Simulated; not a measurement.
Cost against result

The pair of CO2 (SMILES O=C=O, atoms 1–3) and SiH3F (SMILES [SiH3]F, atoms 4–8), both closed shells, in one local arrangement (a lower one may exist), relaxed at PBE0-D4/def2-TZVP:

O1  (-0.582, -0.668, -1.875)
C2  (0.063, 0.155, -2.373)
O3  (0.702, 0.971, -2.884)
Si4  (-0.059, -0.121, 1.453)
F5  (0.685, 0.840, 0.404)
H6  (0.385, -1.511, 1.205)
H7  (-1.520, 0.016, 1.254)
H8  (0.327, 0.317, 2.815)
(Å)

Interaction energies are counterpoise-corrected; the time is that of the whole pair.

Program: an electronic-structure code. Basis: as named in each row. Cores are frozen in the correlated methods. B3LYP uses VWN-RPA correlation. Extrapolation: Hartree–Fock as exp(−7.88 √X), correlation as X^−2.97.

Times are rough, for one single point on 4 threads of a shared host (AMD EPYC 9R45).

The estimate by CCSD(T) at an estimated basis limit (MP2 extrapolated from triple and quadruple zeta, plus CCSD(T) − MP2 in triple zeta) is -0.088 eV.

| method | basis | time (s) | interaction energy (eV) | method less estimate |
| --- | --- | --- | --- | --- |
| HF | STO-3G | under 1 | -0.027 | 0.061 |
| PBE-D4 | STO-3G | under 1 | -0.064 | 0.024 |
| SPW92 | def2-SVP | under 1 | -0.112 | -0.024 |
| PBE-D4 | def2-SVP | under 1 | -0.084 | 0.004 |
| B3LYP-D4 | 6-31G | under 1 | -0.133 | -0.046 |
| PBE0-D4 | def2-SVP | under 1 | -0.091 | -0.003 |
| PBE-D4 | def2-TZVPPD | under 1 | -0.084 | 0.003 |
| revPBE-D4 | def2-TZVPPD | under 1 | -0.075 | 0.013 |
| BLYP-D4 | def2-TZVPPD | under 1 | -0.081 | 0.006 |
| wB97M-V | def2-SVP | 1 | -0.092 | -0.004 |
| PBE0-D4 | def2-TZVPPD | 1 | -0.087 | 0.001 |
| B3LYP-D4 | def2-TZVPPD | 1 | -0.092 | -0.004 |
| CCSD(T) | def2-SVP | 1 | -0.049 | 0.038 |
| HSE06-D4 | def2-TZVPPD | 1 | -0.086 | 0.002 |
| r2SCAN-D4 | def2-TZVPPD | 1 | -0.095 | -0.008 |
| B2PLYP | def2-TZVPPD | 2 | -0.048 | 0.039 |
| B97M-V | def2-TZVPPD | 2 | -0.086 | 0.002 |
| wB97X-V | def2-TZVPPD | 2 | -0.092 | -0.004 |
| wB97M-V | def2-TZVPPD | 3 | -0.090 | -0.003 |
| MP2 | def2-QZVPPD | 6 | -0.077 | 0.010 |
| CCSD(T) | def2-TZVPPD | 44 | -0.078 | 0.010 |

No T1 diagnostic of these runs exceeds 0.019.
